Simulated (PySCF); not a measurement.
Mayer bond orders and bond lengths

Compound: CH₁₂O₂Si₄.
Atom-mapped SMILES: `[CH3:1][O:2][Si@:3]([OH:4])([SiH3:5])[SiH2:6][SiH3:7]` (hydrogens: H8, H9, H10 on C1; H11 on O4; H12, H13, H14 on Si5; H15, H16 on Si6; H17, H18, H19 on Si7)

Cartesian coordinates in Å at the GFN2-xTB level; atoms count from 1:
```xyz
19
CH12O2Si4 angstrom
C     -1.444   -0.304   -1.938
O     -0.460    0.033   -1.012
Si    -0.444   -0.323    0.599
O     -0.429   -1.957    0.807
Si    -2.459    0.138    1.644
Si     1.617    0.640    0.995
Si     3.146    0.672   -0.750
H     -1.618   -1.384   -1.948
H     -2.386    0.196   -1.699
H     -1.108    0.014   -2.926
H      0.232   -2.526    0.419
H     -2.248    0.567    3.032
H     -3.430   -0.965    1.685
H     -3.175    1.240    0.978
H      2.225   -0.046    2.156
H      1.414    2.006    1.512
H      2.692    1.487   -1.881
H      3.396   -0.672   -1.293
H      4.470    1.194   -0.389
```

Bond orders from the PBE0/pcSseg-1 density (PySCF). Isolated species at its GFN2-xTB geometry (one conformer only).

Q: How far do the computed orders between heavy atoms stray from the drawn ones?

A: The largest departure is 0.170, at Si3–Si6 (drawn single, 0.830). Drawn single, order below 0.88: Si3–Si5 (0.866) and Si3–Si6 (0.830).

Q: Set the Mayer orders of the bonds beside their lengths.

A: 
```csv
bond,drawn as,length (Å),Mayer order
C1–O2,single,1.393,0.899
O2–Si3,single,1.650,0.951
Si3–O4,single,1.647,1.003
Si3–Si5,single,2.317,0.866
Si3–Si6,single,2.309,0.830
Si6–Si7,single,2.320,0.906
C1–H8,single,1.094,0.962
C1–H9,single,1.093,0.963
C1–H10,single,1.091,0.971
O4–H11,single,0.954,0.930
Si5–H12,single,1.467,0.938
Si5–H13,single,1.470,0.934
Si5–H14,single,1.474,0.923
Si6–H15,single,1.480,0.913
Si6–H16,single,1.475,0.921
Si7–H17,single,1.466,0.934
Si7–H18,single,1.471,0.930
Si7–H19,single,1.468,0.932
```

Bonds between the same two heavy elements. O–Si: lowest O2–Si3 (0.951, 1.650 Å), highest Si3–O4 (1.003, 1.647 Å). Si–Si: lowest Si3–Si6 (0.830, 2.309 Å), highest Si6–Si7 (0.906, 2.320 Å); in 3 of the 3 pairs the longer bond (by over 0.003 Å) has the higher order (by 0.02 or more).

Q: Sum the orders of all bonds at each heavy atom with more than one neighbour and set the sums beside the valence in the SMILES.

A: C1 3.795 (drawn 4), O2 1.850 (drawn 2), Si3 3.650 (drawn 4), O4 1.933 (drawn 2), Si5 3.661 (drawn 4), Si6 3.570 (drawn 4), Si7 3.702 (drawn 4). Orders between atoms that aren't bonded are not in these sums.

For a closed shell the Mayer order of atoms A and B is Σ (PS)μν (PS)νμ over the basis functions μ on A and ν on B, with P the density and S the overlap matrix.

Run time: the PBE0/pcSseg-1 NMR shielding run behind this (19 atoms in its input) took 29 s of wall time on one thread of Intel Xeon 6975P-C, with a peak memory of 0.94 GiB. The host was shared with other jobs.
